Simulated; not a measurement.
Reactions of ClFGaH₂N (`[NH2][Ga]([F])[Cl]`).

Isolated molecules relaxed with PBE0-D4/def2-TZVP; ΔE leaves out vibrations. CCSD(T)/CBS is the MP2 limit (def2-TZVPP, def2-QZVPP) plus CCSD(T) − MP2 in def2-TZVPP, frozen cores. def2 core potentials past Kr. For Ga, Ge, Sn outer-core shells are correlated without core-valence functions, which leaves a few kJ/mol of doubt a bond. Scalar relativity is left out up to krypton. One conformer a species, not always the lowest.

**Question.** Order these by ΔE at CCSD(T)/CBS, lowest first. (Estimate.)
A. `[NH2][Ga]([F])[Cl]` + `[CH3][GaH][SH]` → `[F][GaH][Cl]` + `[CH3][Ga]([NH2])[SH]`
B. `[NH2][Ga]([F])[Cl]` + `C[C](C)(C)[Ge]([F])([F])[F]` → `C[C](C)(C)[Ga]([F])[Cl]` + `[NH2][Ge]([F])([F])[F]`
C. `[NH2][Ga]([F])[Cl]` + `[F][SnH2][SH]` → `[F][Ga]([SH])[Cl]` + `[NH2][SnH2][F]`
D. `[NH2][Ga]([F])[Cl]` + `BC#CN` → `[NH2][Ga]([NH2])[Cl]` + `BC#CF`

**Answer.** A (-0.06 eV), C (+0.13 eV), B (+0.39 eV), D (+1.51 eV).

Largest T1 diagnostic: 0.015, for `BC#CN`.

Wall times of runs on species here: PBE0-D4/def2-TZVP vibrational analysis (11 runs), 40 s to 2.7 min each. They ran on 2 to 4 threads of various AMD EPYC and Arm Neoverse processors (where recorded), plus one NVIDIA H100 GPU for 2 of the runs. Some shared hosts and GPUs; development build.
